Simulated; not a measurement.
Si₂C₄⁺, relaxed as a doublet with UKS PBE-D4/def2-SVP, starting from the GFN2-xTB geometry. Force threshold 0.02 eV/Å.

The structure comes from a short search, and lower isomers may exist.

Start:

```xyz
6

Si    0.385    0.578    1.758
Si    1.829   -0.486    0.077
C     0.720   -0.722   -1.346
C    -1.228    0.702    0.926
C    -1.245    0.251   -0.251
C    -0.462   -0.323   -1.164
```

```tsv
step	energy (eV)	largest force component (eV/Å)	SCF passes
1	-19866.3302	1.702	29
2	-19866.7038	0.731	26
3	-19866.8193	0.519	25
4	-19866.9793	0.516	30
5	-19867.1352	0.536	29
6	-19867.3204	0.558	29
7	-19867.5187	0.556	28
8	-19867.7202	0.499	29
9	-19867.9060	0.463	29
10	-19868.0775	0.473	29
11	-19868.2373	0.439	29
12	-19868.3855	0.382	29
13	-19868.5168	0.316	33
14	-19868.6221	0.478	33
15	-19868.7239	0.324	34
16	-19868.8030	0.219	38
17	-19868.8569	0.182	40
18	-19868.8842	0.369	66
19	-19868.8863	0.242	25
20	-19868.8873	0.002	24
```

Force components are those of the run's own axes.

End:

```xyz
6

Si   -2.184    1.605    2.551
Si    2.190   -1.605   -2.546
C     1.137   -0.835   -1.327
C    -1.139    0.835    1.325
C    -0.392    0.286    0.453
C     0.389   -0.287   -0.456
```

Bonds lost: Si1–Si2 (atoms count from 1). The end is the same structure that another start reached, the lowest one found.

No frequencies were taken in this run, so the end may be a saddle point.

Run time 19 s (4 threads of Arm Neoverse V2 on a shared host).
